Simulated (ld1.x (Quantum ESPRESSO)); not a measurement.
Te (Z = 52): ultrasoft pseudisation with LDA (PZ), fully relativistic reference atom.

The input file (ld1.x (Quantum ESPRESSO) 7.5):

```
&input
   title='Te', zed=52., rel=2, dft='PZ', iswitch=3,
   config='[Kr] 4d10 5s2 5p3.75 5d-2', rel_dist='average',
   nld=5, rlderiv=2.20, eminld=-3.0, emaxld=5.0, deld=0.02
 /
 &inputp
   pseudotype=3, tm=.true., lloc=-1, rcloc=1.80,
   nlcc=.false.,
   which_augfun='PSQ', rmatch_augfun_nc=.true.,
   file_pseudopw='Te.UPF', file_wfcaegen='ae.wfc', file_wfcncgen='nc.wfc', file_beta='beta', file_chi='chi', file_wfcusgen='us.wfc'
 /
6
5S  1  0   2.00   0.00  1.75  2.00  0.0
5S  1  0   0.00  -0.85  1.75  2.00  0.0
5P  2  1   3.75   0.00  1.45  1.90  0.0
5P  2  1   0.00   3.60  1.45  1.90  0.0
5D  3  2  -2.00  -0.10  1.45  1.85  0.0
5D  3  2  -2.00   0.55  1.45  1.85  0.0
 &test
   configts(1)='5s2 5p3.75'
 /
```

Command:

```bash
ld1.x < Te.in > Te.out
```

Resulting log (shortened: banner, matrices, multipoles, cross overlaps and the repeated all-electron block are left out):

```
Program LD1 v.7.5
     --------------------------- All-electron run ----------------------------

     Te
     dirac relativistic calculation

     atomic number is 52.00
     dft =PZ   lsd =0 sic =0 latt =0  beta=0.20 tr2=1.0E-14
     Exchange-correlation= PZ
                           (   1   1   0   0   0   0   0)
     mesh =1245 r(mesh) =  99.36066 a.u. xmin = -7.00 dx = 0.01250
     1 Ry =  13.60569312 eV, c = 137.03599908

     n l j   nl                  e(Ry)          e(Ha)          e(eV)
     Spin orbit split results
     1 0 0.5 1S 1( 2.00)     -2320.5876     -1160.2938    -31573.2027
     2 0 0.5 2S 1( 2.00)      -355.9517      -177.9759     -4842.9701
     2 1 0.5 2P 1( 2.00)      -333.6809      -166.8404     -4539.9593
     2 1 1.5 2P 1( 4.00)      -313.5341      -156.7671     -4265.8493
     3 0 0.5 3S 1( 2.00)       -70.9262       -35.4631      -965.0000
     3 1 0.5 3P 1( 2.00)       -61.7545       -30.8772      -840.2121
     3 1 1.5 3P 1( 4.00)       -58.0008       -29.0004      -789.1407
     4 0 0.5 4S 1( 2.00)       -12.1984        -6.0992      -165.9676
     4 1 0.5 4P 1( 2.00)        -9.0421        -4.5211      -123.0243
     4 1 1.5 4P 1( 4.00)        -8.3216        -4.1608      -113.2217
     3 2 1.5 3D 1( 4.00)       -41.7605       -20.8802      -568.1801
     3 2 2.5 3D 1( 6.00)       -40.9746       -20.4873      -557.4884
     4 2 1.5 4D 1( 4.00)        -3.2822        -1.6411       -44.6560
     4 2 2.5 4D 1( 6.00)        -3.1736        -1.5868       -43.1790
     5 0 0.5 5S 1( 2.00)        -1.2736        -0.6368       -17.3284
     5 1 0.5 5P 1( 1.25)        -0.6283        -0.3141        -8.5482
     5 1 1.5 5P 1( 2.50)        -0.5655        -0.2828        -7.6941
     Averaged results
     1 0     1S 1( 2.00)     -2320.5876     -1160.2938    -31573.2027
     2 0     2S 1( 2.00)      -355.9517      -177.9759     -4842.9701
     2 1     2P 1( 6.00)      -320.2497      -160.1249     -4357.2193
     3 0     3S 1( 2.00)       -70.9262       -35.4631      -965.0000
     3 1     3P 1( 6.00)       -59.2520       -29.6260      -806.1645
     4 0     4S 1( 2.00)       -12.1984        -6.0992      -165.9676
     4 1     4P 1( 6.00)        -8.5618        -4.2809      -116.4892
     3 2     3D 1(10.00)       -41.2890       -20.6445      -561.7651
     4 2     4D 1(10.00)        -3.2170        -1.6085       -43.7698
     5 0     5S 1( 2.00)        -1.2736        -0.6368       -17.3284
     5 1     5P 1( 3.75)        -0.5864        -0.2932        -7.9788

     final scf error:  3.1E-15 reached in  36 iterations

     Etot =  -13582.203064 Ry,   -6791.101532 Ha, -184795.286820 eV

     Ekin =   14360.836427 Ry,    7180.418214 Ha,  195389.133422 eV
     Encl =  -32998.293222 Ry,  -16499.146611 Ha, -448964.651166 eV
     Eh   =    5395.828090 Ry,    2697.914045 Ha,   73413.981142 eV
     Exc  =    -340.574359 Ry,    -170.287180 Ha,   -4633.750217 eV

     normalization and overlap integrals

     s(1S/1S) =  1.000000  <r> =   0.0278  <r2> =    0.0010  r(max) =   0.0181
     s(2S/2S) =  1.000000  <r> =   0.1195  <r2> =    0.0169  r(max) =   0.1014
     s(2P/2P) =  1.000000  <r> =   0.1009  <r2> =    0.0125  r(max) =   0.0780
     s(2P/2P) =  1.000000  <r> =   0.1064  <r2> =    0.0138  r(max) =   0.0830
     s(3S/3S) =  1.000000  <r> =   0.3223  <r2> =    0.1189  r(max) =   0.2934
     s(3P/3P) =  1.000000  <r> =   0.3126  <r2> =    0.1136  r(max) =   0.2791
     s(3P/3P) =  1.000000  <r> =   0.3240  <r2> =    0.1218  r(max) =   0.2897
     s(4S/4S) =  1.000000  <r> =   0.7647  <r2> =    0.6616  r(max) =   0.7038
     s(4P/4P) =  1.000000  <r> =   0.8015  <r2> =    0.7334  r(max) =   0.7216
     s(4P/4P) =  1.000000  <r> =   0.8307  <r2> =    0.7878  r(max) =   0.7492
     s(3D/3D) =  1.000000  <r> =   0.2949  <r2> =    0.1031  r(max) =   0.2372
     s(3D/3D) =  1.000000  <r> =   0.2985  <r2> =    0.1055  r(max) =   0.2402
     s(4D/4D) =  1.000000  <r> =   0.9658  <r2> =    1.0976  r(max) =   0.8076
     s(4D/4D) =  1.000000  <r> =   0.9783  <r2> =    1.1265  r(max) =   0.8177
     s(5S/5S) =  1.000000  <r> =   2.0648  <r2> =    4.8404  r(max) =   1.7749
     s(5P/5P) =  1.000000  <r> =   2.5260  <r2> =    7.3625  r(max) =   2.0881
     s(5P/5P) =  1.000000  <r> =   2.6490  <r2> =    8.1017  r(max) =   2.1679

     ------------------------ End of All-electron run ------------------------

     --------------------- Generating US pseudopotential ---------------------

      Generating local potential from pseudized AE potential:
      Matching radius rcloc =   1.8000

      Local pseudo, rcloc= 1.820 Estimated cut-off energy=     7.47 Ry

     Fully relativistic calculation: |psi|^2

     Wfc 5S LC norm =  0.99989650 SC norm =  0.00009962 missing  0.00000389

     Wfc 5P LC norm =  0.99993162 SC norm =  0.00006802 missing  0.00000035

     Wfc 5P LC norm =  0.99993790 SC norm =  0.00005492 missing  0.00000718
      Wfc-us  5S rcutus= 2.011  Estimated cut-off energy=    11.55 Ry
      Wfc-us  5S rcutus= 2.011  Estimated cut-off energy=    12.30 Ry
      Wfc-us  5P rcutus= 1.913  Estimated cut-off energy=    20.04 Ry
      Wfc-us  5P rcutus= 1.913  Estimated cut-off energy=    19.81 Ry
      Wfc-us  5P rcutus= 1.913  Estimated cut-off energy=    29.08 Ry
      Wfc-us  5P rcutus= 1.913  Estimated cut-off energy=    27.86 Ry
      Wfc-us  5D rcutus= 1.866  Estimated cut-off energy=    28.42 Ry
      Wfc-us  5D rcutus= 1.866  Estimated cut-off energy=    28.29 Ry
      Wfc-us  5D rcutus= 1.866  Estimated cut-off energy=    29.11 Ry
      Wfc-us  5D rcutus= 1.866  Estimated cut-off energy=    28.99 Ry

     Q pseudized with Bessel functions
     Expected ecutrho=     183.1600 due to l1=  2   l2=  2

     ------------------- End of pseudopotential generation -------------------

     Computing logarithmic derivative in   2.20897
     Computing logarithmic derivative in   2.20897
     Computing the partial wave expansion
     R is outside the sphere for l=    0 j= 0.50
     R is outside the sphere for l=    0 j= 0.50
     R is outside the sphere for l=    1 j= 0.50
     R is outside the sphere for l=    1 j= 0.50
     R is outside the sphere for l=    1 j= 1.50
     R is outside the sphere for l=    1 j= 1.50
     R is outside the sphere for l=    2 j= 1.50
     R is outside the sphere for l=    2 j= 1.50
     R is outside the sphere for l=    2 j= 2.50
     R is outside the sphere for l=    2 j= 2.50

     ---------------------- Testing the pseudopotential ----------------------

     Te
     dirac relativistic calculation

     atomic number is 52.00   valence charge is  6.00
     dft =PZ   lsd =0 sic =0 latt =0  beta=0.20 tr2=1.0E-14
     mesh =1245 r(mesh) =  99.36066 xmin = -7.00 dx = 0.01250

     n l  j  nl             e AE (Ry)       e PS (Ry)    De AE-PS (Ry)
     1 0 0.5 5S   1( 2.00)       -1.27361       -1.27362        0.00000
     2 1 0.5 5P   1( 1.25)       -0.62828       -0.62828       -0.00000
     2 1 1.5 5P   1( 2.50)       -0.56551       -0.56551        0.00000

     eps = 2.7E-15  iter =  3

     Etot =  -13582.203064 Ry,   -6791.101532 Ha, -184795.286820 eV
     Etotps =   -16.152728 Ry,      -8.076364 Ha,    -219.769059 eV

     Ekin =       4.639126 Ry,       2.319563 Ha,      63.118524 eV
     Encl =     -34.875348 Ry,     -17.437674 Ha,    -474.503284 eV
     Ehrt =      12.391351 Ry,       6.195675 Ha,     168.592919 eV
     Ecxc =      -3.240183 Ry,      -1.620092 Ha,     -44.084940 eV
     Epseu=       4.932327 Ry,       2.466163 Ha,      67.107721 eV

     ---------------------- End of pseudopotential test ----------------------
```

Note: ghost states, extra bound levels that the all-electron valence spectrum of the same l lacks: d3/2 at -44.0 eV, d5/2 at -42.8 eV. A true bound ghost makes a file unfit for plane-wave use.

Generation and configuration tests took about 4.2 s on one core of a shared server CPU.

Transferability test of the new file with ld1.x, input:

```
&input
   title='Te', zed=52., rel=2, dft='PZ', iswitch=2,
   config='[Kr] 4d10 5s2 5p3.75 5d-2', rel_dist='average'
 /
 &test
   file_pseudo='Te.UPF', nconf=8,
   configts(1)='5s2 5p3.75',
   configts(2)='5s2 5p4',
   configts(3)='5s2 5p3',
   configts(4)='5s2 5p2',
   configts(5)='5s2 5p3.5',
   configts(6)='5s0 5p6',
   configts(7)='5s2 5p1',
   configts(8)='5s2 5p0'
 /
```

```bash
ld1.x < Te.test.in > Te.test.out
```

Pseudopotential blocks of its output, shortened (energy terms left out):

```
     ---------------------- Testing the pseudopotential ----------------------

     n l  j  nl             e AE (Ry)       e PS (Ry)    De AE-PS (Ry)
     1 0 0.5 5S   1( 2.00)       -1.27361       -1.27362        0.00000
     2 1 0.5 5P   1( 1.25)       -0.62828       -0.62828       -0.00000
     2 1 1.5 5P   1( 2.50)       -0.56551       -0.56551        0.00000

     eps = 2.7E-15  iter =  3

     Etot =  -13582.203064 Ry,   -6791.101532 Ha, -184795.286820 eV
     Etotps =   -16.152728 Ry,      -8.076364 Ha,    -219.769059 eV

     ---------------------- End of pseudopotential test ----------------------

          ---------------------- Testing the pseudopotential ----------------------

     n l  j  nl             e AE (Ry)       e PS (Ry)    De AE-PS (Ry)
     1 0 0.5 5S   1( 2.00)       -1.12775       -1.12748       -0.00027
     2 1 0.5 5P   1( 1.33)       -0.49125       -0.49133        0.00008
     2 1 1.5 5P   1( 2.67)       -0.43095       -0.43105        0.00010

     eps = 2.2E-15  iter =  6

     Etot =  -13582.332634 Ry,   -6791.166317 Ha, -184797.049716 eV
     Etotps =   -16.282308 Ry,      -8.141154 Ha,    -221.532084 eV
     dEtot_ae =      -0.129570 Ry
     dEtot_ps =      -0.129580 Ry,   Delta E=       0.000009 Ry

     ---------------------- End of pseudopotential test ----------------------

          ---------------------- Testing the pseudopotential ----------------------

     n l  j  nl             e AE (Ry)       e PS (Ry)    De AE-PS (Ry)
     1 0 0.5 5S   1( 2.00)       -1.74324       -1.74411        0.00088
     2 1 0.5 5P   1( 1.00)       -1.06978       -1.06934       -0.00044
     2 1 1.5 5P   1( 2.00)       -0.99935       -0.99887       -0.00048

     eps = 3.6E-15  iter =  6

     Etot =  -13581.602223 Ry,   -6790.801112 Ha, -184787.111967 eV
     Etotps =   -15.552041 Ry,      -7.776020 Ha,    -211.596296 eV
     dEtot_ae =       0.600841 Ry
     dEtot_ps =       0.600687 Ry,   Delta E=       0.000154 Ry

     ---------------------- End of pseudopotential test ----------------------

          ---------------------- Testing the pseudopotential ----------------------

     n l  j  nl             e AE (Ry)       e PS (Ry)    De AE-PS (Ry)
     1 0 0.5 5S   1( 2.00)       -2.42948       -2.43143        0.00195
     2 1 0.5 5P   1( 0.67)       -1.71619       -1.71448       -0.00172
     2 1 1.5 5P   1( 1.33)       -1.63505       -1.63323       -0.00182

     eps = 1.6E-15  iter =  9

     Etot =  -13580.264623 Ry,   -6790.132311 Ha, -184768.912988 eV
     Etotps =   -14.215466 Ry,      -7.107733 Ha,    -193.411271 eV
     dEtot_ae =       1.938441 Ry
     dEtot_ps =       1.937262 Ry,   Delta E=       0.001179 Ry

     ---------------------- End of pseudopotential test ----------------------

          ---------------------- Testing the pseudopotential ----------------------

     n l  j  nl             e AE (Ry)       e PS (Ry)    De AE-PS (Ry)
     1 0 0.5 5S   1( 2.00)       -1.42516       -1.42544        0.00029
     2 1 0.5 5P   1( 1.17)       -0.77068       -0.77057       -0.00012
     2 1 1.5 5P   1( 2.33)       -0.70540       -0.70527       -0.00012

     eps = 4.5E-16  iter =  6

     Etot =  -13582.038971 Ry,   -6791.019485 Ha, -184793.054220 eV
     Etotps =   -15.988649 Ry,      -7.994324 Ha,    -217.536650 eV
     dEtot_ae =       0.164093 Ry
     dEtot_ps =       0.164079 Ry,   Delta E=       0.000014 Ry

     ---------------------- End of pseudopotential test ----------------------
```

The test run then stopped with an error in chargeps: “negative rho”.
